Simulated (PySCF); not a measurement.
Isomers of C4H6N2O.

All values: PBE0/pcSseg-1 (PySCF) at GFN2-xTB geometries, gas phase, one conformer each.

Problem. Rank by dipole moment, lowest first.
A. `[CH3:1][CH2:2][c:3]1[n:4][cH:5][n:6][o:7]1` with C1–C2–C3–N4 -93°
B. `[CH3:1][CH2:2][c:3]1[n:4][n:5][cH:6][o:7]1` with C1–C2–C3–N4 93°
C. `[H]/[N:4]=[CH:3]\[C:2](=[CH2:1])[NH:5][CH:6]=[O:7]` with C1–C2–C3–N4 180°, C1–C2–N5–C6 0°, C2–N5–C6–O7 0°
D. `[CH2:1]=[CH:2]/[N:3]=[CH:4]\[C:5]([NH2:6])=[O:7]` with C1–C2–N3–C4 -73°, N3–C4–C5–N6 12°, C4–C5–N6–H -179° and 1°

Solution. C (1.56 D), A (2.09 D), D (3.37 D), B (3.56 D).

Problem. Rank by LUMO energy, highest first.
A. `[H]/[N:4]=[CH:3]\[C:2](=[CH2:1])[NH:5][CH:6]=[O:7]` with C1–C2–C3–N4 180°, C1–C2–N5–C6 0°, C2–N5–C6–O7 0°
B. `[CH2:1]=[CH:2]/[N:3]=[CH:4]\[C:5]([NH2:6])=[O:7]` with C1–C2–N3–C4 -73°, N3–C4–C5–N6 12°, C4–C5–N6–H -179° and 1°
C. `[CH3:1][CH2:2][c:3]1[n:4][cH:5][n:6][o:7]1` with C1–C2–C3–N4 -93°
D. `[CH3:1][CH2:2][c:3]1[n:4][n:5][cH:6][o:7]1` with C1–C2–C3–N4 93°

Solution. D (-0.37 eV), C (-0.65 eV), A (-1.58 eV), B (-1.94 eV).

Problem. Rank by HOMO energy, highest first.
A. `[CH3:1][CH2:2][c:3]1[n:4][cH:5][n:6][o:7]1` with C1–C2–C3–N4 -93°
B. `[CH3:1][CH2:2][c:3]1[n:4][n:5][cH:6][o:7]1` with C1–C2–C3–N4 93°
C. `[CH2:1]=[CH:2]/[N:3]=[CH:4]\[C:5]([NH2:6])=[O:7]` with C1–C2–N3–C4 -73°, N3–C4–C5–N6 12°, C4–C5–N6–H -179° and 1°
D. `[H]/[N:4]=[CH:3]\[C:2](=[CH2:1])[NH:5][CH:6]=[O:7]` with C1–C2–C3–N4 180°, C1–C2–N5–C6 0°, C2–N5–C6–O7 0°

Solution. C (-6.92 eV), D (-7.30 eV), B (-7.90 eV), A (-8.29 eV).

All values together:

| SMILES | μ (D) | HOMO (eV) | LUMO (eV) | lowest IAO charge (e) | highest IAO charge (e) | lowest Hirshfeld charge (e) | highest Hirshfeld charge (e) |
| --- | --- | --- | --- | --- | --- | --- | --- |
| C=C/N=C\C(N)=O | 3.37 | -6.92 | -1.94 | -0.502 (N) | +0.401 (C) | -0.288 (O) | +0.162 (C) |
| [H]/N=C\C(=C)NC=O | 1.56 | -7.30 | -1.58 | -0.453 (O) | +0.313 (C) | -0.246 (O) | +0.144 (C) |
| CCc1nnco1 | 3.56 | -7.90 | -0.37 | -0.414 (C) | +0.287 (C) | -0.157 (N) | +0.136 (C) |
| CCc1ncno1 | 2.09 | -8.29 | -0.65 | -0.413 (C) | +0.325 (C) | -0.208 (N) | +0.152 (C) |

Conformers: `[CH2:1]=[CH:2]/[N:3]=[CH:4]\[C:5]([NH2:6])=[O:7]` with C1–C2–N3–C4 -73°, N3–C4–C5–N6 12°, C4–C5–N6–H -179° and 1°; `[H]/[N:4]=[CH:3]\[C:2](=[CH2:1])[NH:5][CH:6]=[O:7]` with C1–C2–C3–N4 180°, C1–C2–N5–C6 0°, C2–N5–C6–O7 0°; `[CH3:1][CH2:2][c:3]1[n:4][n:5][cH:6][o:7]1` with C1–C2–C3–N4 93°; `[CH3:1][CH2:2][c:3]1[n:4][cH:5][n:6][o:7]1` with C1–C2–C3–N4 -93°.

Run times: 4 timed runs behind this (PBE0/pcSseg-1 NMR shielding; inputs of 13 atoms) took 16 to 30 s of wall time each, on one thread of Arm Neoverse N1 or Arm Neoverse V1 (where recorded). Some hosts were shared with other jobs, which can slow a run.
